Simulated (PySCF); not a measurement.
**Spectroscopy problems**

Theoretical values (PySCF): structure optimised with GFN2-xTB, NMR shieldings at PBE0/pcSseg-1/GIAO. Fast rotation and ring inversion assumed for equivalent nuclei, one computed conformer, non-relativistic, in vacuum.

Scale: ¹H (31.72 ppm) and ¹³C (186.93 ppm) vs TMS (reference shieldings calculated alike). Splittings of carbon signals by F and P are missing where no couplings were computed. Where no couplings were computed, multiplicities follow the n + 1 count of equivalent neighbours, and m marks all less simple cases (inequivalent or close neighbours, rings, F or P nearby). Shifts are as computed. Against solution values, carbons near 30 ppm lie about +3 ppm off and those near 130 ppm about +5 ppm. Of 1211 compounds with measured shifts, 218 miss one by over three times the rms of a fit or turn the order of signals round; such compounds aren't used in these exercises.

(1) C6H8O. ¹H NMR (600 MHz, computed): δ 7.51 (t, 1H), 2.54 (m, 2H), 2.31 (m, 2H), 1.95 (s, 3H). ¹³C{¹H} NMR (computed): δ 211.4 (C), 165.9 (CH), 150.6 (C), 36.8 (CH2), 30.3 (CH2), 14.3 (CH3). Give a structure.

(2) C6H9FO2. ¹H NMR (400 MHz, computed): δ 3.83 (m, 1H), 3.34 (s, 3H), 3.27 (m, 1H), 2.44 (m, 1H), 2.04 (m, 1H), 2.03 (m, 1H), 1.91 (m, 1H). ¹³C{¹H} NMR (computed): δ 103.1 (C), 84.1 (CH), 59.9 (CH), 59.0 (CH3), 39.7 (CH2), 35.3 (CH2). Give a structure.

Answers

(1) `CC1=CCCC1=O`. The formula gives 3 degrees of unsaturation (1 ring in the answer). 6 carbon signals for 6 carbons: no two carbons are equivalent. Carbon types of the structure: 2 × C, 1 × CH, 2 × CH2, 1 × CH3, which accounts for all hydrogens. δC 211.4: ketone carbonyl carbon; the double bond to the heteroatom, with no lone-pair donor beside it, deshields it most. δC 165.9: β carbon of a C=C–C=O unit; conjugation with the carbonyl draws π density from the β position. δC 150.6: α carbon of a C=C–C=O unit; the olefinic region. δH 7.51: hydrogen on a β carbon of a C=C–C=O unit; attached to an sp2 carbon and in the plane of the double bond.

This is the structure that produced the data.

(2) `InChI=1S/C6H9FO2/c1-8-4-2-5-6(7,3-4)9-5/h4-5H,2-3H2,1H3/t4-,5+,6-/m1/s1`. Rings plus π bonds: 2 (2 rings in the answer). 6 carbon signals for 6 carbons: no two carbons are equivalent. Carbon types of the structure: 1 × C, 2 × CH, 2 × CH2, 1 × CH3, which accounts for all hydrogens. δC 103.1, 59.9: epoxide ring carbon. δC 84.1: sp3 CH bonded to O; deshielded by the electronegative neighbour. δC 59.0: methyl carbon bonded to O; pulled downfield by the heteroatom. δH 3.34: hydrogen on a methyl carbon bonded to O; its carbon carries O, an electronegative neighbour.

The shifts were computed for this structure.

Run times: of two timed runs behind this (PBE0/pcSseg-1 NMR shielding; inputs of 15 to 18 atoms), the shorter took 18 s of wall time and the longer 33 s, on one thread of Arm Neoverse V1 (where recorded). Some hosts were shared with other jobs, which can slow a run.
